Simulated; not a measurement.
The osmium ion Os+, 75 electrons, occupied as [Xe] 4f14 5d6 6s1 (the NIST ground configuration). Calculated with a radial shooting solver on a logarithmic mesh with Libxc functionals: scalar-relativistic Kohn-Sham, PBE, spin-polarised, spherical densities, finite nucleus; open shells are filled with parallel spins first (spin-orbit coupling, left out, can overturn this in heavy ions); Fermi nuclear charge, rms radius 5.4126 fm.

Local quantities along the radius. ELF = 1/(1 + alpha^2) is the electron localisation function; alpha = (tau - tau_W)/tau_unif compares the Pauli kinetic energy density with that of the uniform gas (summed over spins). tau is taken from the large components.

r (bohr),ELF,alpha
0.001438,0.999,0.02540
0.001965,0.999,0.02881
0.002684,0.999,0.03449
0.003667,0.998,0.04425
0.00501,0.996,0.06205
0.00679,0.991,0.09617
0.009276,0.971,0.1729
0.01267,0.885,0.3602
0.01731,0.609,0.8020
0.02365,0.346,1.375
0.03231,0.423,1.169
0.04415,0.684,0.6797
0.05983,0.721,0.6217
0.08174,0.443,1.120
0.1117,0.402,1.220
0.1525,0.698,0.6572
0.2084,0.566,0.8760
0.2847,0.284,1.587
0.389,0.669,0.7036
0.5271,0.646,0.7395
0.7202,0.347,1.371
0.9839,0.497,1.005
1.344,0.608,0.8034
1.836,0.438,1.133
2.509,0.358,1.339
3.427,0.272,1.634
4.645,0.096,3.066
6.345,0.007,11.52
8.669,0.000,115.8

On this mesh the ELF has minima near r = 0.028, 0.096, 0.28, 0.72 bohr, which separate the shells, and maxima near 0.051 (0.74), 0.18 (0.71), 0.45 (0.71), 1.2 (0.61).

Timing: the run behind this took 0.41 s of wall time on one thread (processor not recorded).
